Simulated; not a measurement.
The gradient vanishes at this geometry of GeH5Si (point group Cs).

```xyz
7

Si     1.3767    -0.1361    -0.3186
Ge    -0.9499     0.1694    -0.0562
H      2.1934     0.7763     0.5159
H      1.8182    -1.5361    -0.1159
H     -1.4182    -0.1448     1.3690
H     -1.3184     1.6190    -0.3732
H     -1.7018    -0.7478    -1.0211
```
Charge 0, spin multiplicity 2.

Q: Is this stationary point a minimum or a saddle point for r2SCAN0/def2-TZVP, unrestricted? Give the evidence from the Hessian.

A: Minimum. Modes (cm⁻¹): 120, 366, 375, 394, 572, 607, 808, 900, 901, 933, 2162, 2188 (the lowest ones). Another start of this set ends 0.261 eV lower at this level ([SiH3][GeH2]; Cs). At this point <S²> = 0.76.
